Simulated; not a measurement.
Reactions of C$_{2}$H$_{4}$SZn (`C[C](=S)[ZnH]`).

Isolated molecules relaxed with PBE0-D4/def2-TZVP; ΔE leaves out vibrations. CCSD(T)/CBS is the MP2 limit (def2-TZVPP, def2-QZVPP) plus CCSD(T) − MP2 in def2-TZVPP, frozen cores. This one scheme is used for every species. Functionals use def2-TZVPP. Scalar relativity is left out up to krypton. One conformer a species, not always the lowest. Close contacts that the SMILES don't draw, and that count in the energies: Zn···S 2.57 Å in `N[C](=S)[ZnH]`.

```json
{"reaction": "`C[C](=S)[ZnH]` + H–F → `[F][ZnH]` + `CC=S`", "PBE0-D4 (eV)": "-0.87", "CCSD(T)/CBS(def2) (eV)": "-0.91"}
{"reaction": "`C[C](=S)[ZnH]` + NH₃ → `N[C](=S)[ZnH]` + CH₄", "PBE0-D4 (eV)": "-0.78", "CCSD(T)/CBS(def2) (eV)": "-0.61"}
{"reaction": "`C[C](=S)[ZnH]` + `O[SiH2][SiH2]CF` → `O[SiH2][SiH2][ZnH]` + `CC(=S)CF`", "PBE0-D4 (eV)": "-0.54", "CCSD(T)/CBS(def2) (eV)": "-0.41"}
{"reaction": "`C[C](=S)[ZnH]` + `BNC` → `B[N](C)[ZnH]` + `CC=S`", "PBE0-D4 (eV)": "-0.17", "CCSD(T)/CBS(def2) (eV)": "-0.22"}
{"reaction": "`C[C](=S)[ZnH]` + `N=CO` → `O/C=[N]/[ZnH]` + `CC=S`", "PBE0-D4 (eV)": "-0.28", "CCSD(T)/CBS(def2) (eV)": "-0.30"}
```

Largest T1 diagnostic: 0.019, for `N[C](=S)[ZnH]`.

Wall-clock times of runs on species here (2 to 12 atoms): PBE0-D4/def2-TZVPP single point (14 runs), 0.15 to 7 s each; PBE0-D4/def2-TZVP vibrational analysis (12 runs), 1.2 s to 3 min each. They ran on 2 to 4 threads of various AMD EPYC, Arm Neoverse and Intel Xeon processors (where recorded). Some hosts were shared, and the program was a development build.
